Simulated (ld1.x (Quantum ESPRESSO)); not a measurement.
**What one change does to a pseudopotential (polonium (Po), TM)**

| Property | Result |
| --- | --- |
| Element | Po (Z = 84) |
| Generator | ld1.x (Quantum ESPRESSO) 7.5 |
| Type | norm-conserving Troullier–Martins (Kleinman–Bylander form) |
| Functional | PBE |
| Relativity | scalar-relativistic |
| Frozen core | [Xe] 4f14 |
| Valence charge | 16 |
| Reference configuration | 5d10 6s2 6p3 (charge +1) |
| Partial waves | 6s (bound): rc 1.70 bohr; 6p (bound): rc 2.40 bohr; 5d (bound): rc 1.10 bohr; 5f channel at 0.2 Ry: rc 2.55 bohr |
| Local potential | all-electron potential smoothed inside 2.00 bohr (lloc = -2) |
| Core correction | none |

All-electron outer shells of the reference configuration (PBE, scalar-relativistic, ld1.x):

```csv
shell,level (eV),outermost node (bohr),outermost maximum (bohr)
5p,-114.76,0.47,0.83
5d,-41.77,0.50,0.99
6s,-24.98,0.96,1.77
6p,-12.97,1.10,2.24
```

Change: wave 6s (bound): rc 1.70 bohr becomes 6s (bound): rc 2.56 bohr.

Cutoffs: the cutoffs (Ry, on a coarse ladder) from which the occupation-weighted sum of valence levels, in a spherical-Bessel basis at the reference potential, stays within 10 and 1 mRy of its value at 400 Ry; they do not see the model core or the augmentation charge, which bear on the density cutoff. Errors are all-electron minus pseudo energies relative to the spin-unpolarised reference configuration.

**Question.** What does the change do?

**Answer.** The potential gets softer (100 Ry and 140 Ry → 100 Ry and 120 Ry); of the 7 tests that both files solve, the error grows in 2 and shrinks in 2 by more than 15 % and 0.3 meV (median size 3.8 → 7.6 meV); neither file shows a bound ghost. A larger radius leaves more room for a smooth pseudo-wave, so fewer plane waves are needed.

```csv
quantity,base,changed
"cutoff, loose",100 Ry,100 Ry
"cutoff, tight",140 Ry,120 Ry
loose cutoff by channel (10 mRy a level),"s 25 Ry, p 10 Ry, d 50 Ry","s 10 Ry, p 10 Ry, d 50 Ry"
bound ghosts,none,none
"error for 5d10 6s2 6p4, meV [ΔE -9.21 eV]",+7.5,+7.6
"error for 5d10 6s2 6p2, meV [ΔE 17.00 eV]",-3.8,-2.9
"error for 5d10 6s2 6p1, meV [ΔE 42.50 eV]",-2.8,+4.4
"error for 5d10 6s2 6p4.3, meV [ΔE -10.59 eV]",+9.8,+10
"error for 5d10 6s2 6p0, meV [ΔE 77.10 eV]",-0.6,+28
"error for 5d9 6s2 6p5, meV [ΔE 20.14 eV]",-227,-181
"error for 5d10 6s2 6p3.5, meV [ΔE -5.52 eV]",+3.6,+3.6
```

Timing: two timed runs behind this needed 1.5 s of wall time each, on one thread (processor not recorded).
